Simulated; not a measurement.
Po XIII, configuration [Xe] 4f14 5d4 (the NIST ground configuration). All-electron calculation, scalar-relativistic Kohn-Sham, BLYP, spin-polarised, spherical densities, point nucleus; open shells are filled with parallel spins first (spin-orbit coupling, left out, can overturn this in heavy ions). Program: a radial shooting solver on a logarithmic mesh with Libxc functionals.

Radial electron density D(r) = 4 pi r^2 rho(r):

```
   r/bohr * D(r) (the largest magnitude, 160, reaches the edge; | marks zero)
 0.002688 |                *
 0.003079 |                   *
 0.003528 |                      *
 0.004042 |                         *
  0.00463 |                            *
 0.005305 |                               *
 0.006078 |                                  *
 0.006963 |                                    *
 0.007978 |                                      *
  0.00914 |                                       *
  0.01047 |                                        *
    0.012 |                                       *
  0.01374 |                                      *
  0.01575 |                                    *
  0.01804 |                                   *
  0.02067 |                                   *
  0.02368 |                                    *
  0.02713 |                                       *
  0.03108 |                                           *
  0.03561 |                                                *
   0.0408 |                                                    *
  0.04712 |                                                      *
  0.05398 |                                                     *
  0.06185 |                                                 *
  0.07085 |                                             *
  0.08118 |                                          *
    0.093 |                                           *
   0.1066 |                                              *
   0.1221 |                                                  *
   0.1399 |                                                   *
   0.1602 |                                              *
   0.1836 |                                       *
   0.2103 |                               *
    0.241 |                             *
   0.2761 |                               *
   0.3163 |                                  *
   0.3624 |                                  *
   0.4151 |                             *
   0.4756 |                      *
   0.5449 |               *
   0.6243 |           *
   0.7153 |         *
    0.826 |       *
   0.9464 |     *
    1.084 |   *
    1.242 | *
    1.423 |*
     1.63 *
    1.868 *
     2.14 *
    2.452 *
    2.809 *
    3.218 *
```

D(r) has 4 maxima, at r = 0.0101, 0.0479, 0.133, 0.340 bohr, and minima at 0.0199, 0.0852, 0.241 bohr, inside which lie 1.87, 10.92, 30.04 electrons.

Time and hardware: the calculation behind this took 0.28 s (wall time) on one thread (processor not recorded).
